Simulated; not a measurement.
Consider the redistribution: `FC([SiH3])[SiH2]Cl` + `C[S][Al]([CH3])[F]` → `F[SiH2]C(F)[SiH3]` + `C[S][Al]([CH3])[Cl]`.

Computed with an electronic-structure code on PBE0-D4/def2-TZVP structures; ΔE is electronic, products minus reactants. CBS: MP2 limit from def2 TZ/QZ plus the TZ coupled-cluster correction, frozen cores. Functionals use def2-TZVPP. One conformer a species, not always the lowest.

```tsv
level	ΔE (kJ/mol)
PBE-D4	-15.0
ωB97M-V	-19.9
B2PLYP	-20.8
PBE	-15.4
HF/def2-TZVPP	-31.7
SCS-MP2/def2-TZVPP	-21.2
MP2/def2-QZVPP	-19.2
MP2/CBS(def2)	-19.3
```

Problem. What does CCSD(T)/CBS give? (Estimate.)

Solution. Computed: -20.0 kJ/mol. The listed levels differ from it by 5.0, 0.1, -0.8, 4.6, -11.7, -1.2, 0.8, 0.7 kJ/mol.

Largest T1 diagnostic among the species: 0.012.

In def2-TZVPP, CCSD(T) changes the Hartree–Fock value by +11.3 kJ/mol (the triples alone add +1.0 kJ/mol) and MP2 changes it by +12.0 kJ/mol. From PBE to PBE0 (25 % exact exchange), in def2-TZVPP and without D4, ΔE moves by −3.2 kJ/mol.

CCSD(T)/CBS has its own doubt, a few kJ/mol and more with outer-core shells, so smaller differences from it don't rank the levels.

Wall-clock times of runs on species here (11 atoms): PBE-D4/def2-TZVPP single point (4 runs), 1.1 to 3.3 s each; CCSD(T)/def2-TZVPP single point (4 runs), 51 s to 4.1 min each. They ran on 4 threads of AMD EPYC 9R45 or Arm Neoverse V1 (where recorded). Some hosts were shared with other jobs. The program was a development build.
